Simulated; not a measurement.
Values are calculated unless marked as measured or tabulated.
The neptunium ion Np+, 92 electrons, occupied as [Rn] 5f4 6d1 7d1 (not the ground configuration). Code: a radial shooting solver on a logarithmic mesh with Libxc functionals. Model: scalar-relativistic Kohn-Sham, OLYP, spin-polarised, spherical densities, point nucleus; open shells are filled with parallel spins first (spin-orbit coupling, left out, can overturn this in heavy ions).

Radial electron density D(r) = 4 pi r^2 rho(r):

```
   r/bohr * D(r) (the largest magnitude, 183, reaches the edge; | marks zero)
 0.001757 |             *
 0.002095 |                *
 0.002478 |                   *
 0.002931 |                       *
 0.003468 |                           *
 0.004102 |                              *
 0.004891 |                                  *
 0.005786 |                                     *
 0.006845 |                                       *
 0.008097 |                                        *
 0.009655 |                                       *
  0.01142 |                                      *
  0.01351 |                                    *
  0.01598 |                                   *
  0.01891 |                                   *
  0.02254 |                                      *
  0.02667 |                                           *
  0.03155 |                                                 *
  0.03732 |                                                     *
  0.04415 |                                                      *
  0.05264 |                                                  *
  0.06227 |                                             *
  0.07366 |                                           *
  0.08714 |                                             *
   0.1031 |                                                  *
   0.1229 |                                                    *
   0.1454 |                                              *
    0.172 |                                    *
   0.2035 |                                *
   0.2407 |                                  *
    0.287 |                                      *
   0.3395 |                                 *
   0.4016 |                        *
   0.4751 |               *
    0.562 |            *
   0.6701 |           *
   0.7927 |         *
   0.9377 |      *
    1.109 |    *
    1.312 |   *
    1.565 |  *
    1.851 | *
     2.19 |*
     2.59 |*
    3.089 *
    3.654 *
    4.322 *
    5.113 *
    6.048 *
    7.212 *
    8.531 *
    10.09 *
    11.94 *
    14.12 *
    16.84 *
    19.92 *
```

D(r) has 5 maxima, at r = 0.00836, 0.0417, 0.116, 0.287, 7.21 bohr, and minima at 0.0169, 0.0737, 0.205, 4.83 bohr, inside which lie 1.83, 10.84, 30.11, 91.04 electrons.

Cost: the calculation behind this took 0.61 s of wall time on one thread (processor not recorded).
